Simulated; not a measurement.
Reactions of `[CH3][Al]([OH])[OH]`.

Isolated molecules relaxed with PBE0-D4/def2-TZVP; ΔE leaves out vibrations. CCSD(T)/CBS is the MP2 limit (def2-TZVPP, def2-QZVPP) plus CCSD(T) − MP2 in def2-TZVPP, frozen cores. This one scheme is used for every species. DFT in def2-TZVPP. For Br, Se outer-core shells are correlated without core-valence functions, which leaves a few kJ/mol of doubt a bond. Scalar relativity is left out up to krypton. One conformer a species, not always the lowest.

```csv
reaction,ωB97X-V (kcal/mol)
`[CH3][Al]([OH])[OH]` + H₂ → `[OH][AlH][OH]` + CH₄,-6.0
`[CH3][Al]([OH])[OH]` + `CNC` → `C[N](C)[Al]([OH])[OH]` + CH₄,-19.4
`[CH3][Al]([OH])[OH]` + SiH₄ → `[CH3][Al]([OH])[SiH3]` + H₂O,32.3
`[CH3][Al]([OH])[OH]` + HBr → `[OH][Al]([OH])[Br]` + CH₄,-38.7
`[CH3][Al]([OH])[OH]` + `[OH][Al]([OH])[SiH3]` → `C[O][Al]([OH])[SiH3]` + `[OH][AlH][OH]`,23.3
`[CH3][Al]([OH])[OH]` + H₂Se → `[CH3][Al]([OH])[SeH]` + H₂O,4.3
`[CH3][Al]([OH])[OH]` + `O[SiH3]` → `[OH][Al]([OH])[O][SiH3]` + CH₄,-37.9
```

(1) Give the CCSD(T)/CBS values in the same order. (An estimate is asked.)

Largest T1 diagnostic: 0.013, for `[OH][Al]([OH])[SiH3]`.

Answers

(1) The program gave: -5.1, -20.1, 31.9, -39.1, 25.6, 2.7, -38.4 kcal/mol.

Wall times of runs on species here (2 to 14 atoms): PBE0-D4/def2-TZVPP single point (17 runs), 0.05 to 4.4 s each; PBE0-D4/def2-TZVP vibrational analysis (16 runs), 0.15 s to 2.7 min each. They ran on 2 to 4 threads of various AMD EPYC, Arm Neoverse and Intel Xeon processors (where recorded). Some hosts were shared, so the times are rough. The program was a development build.
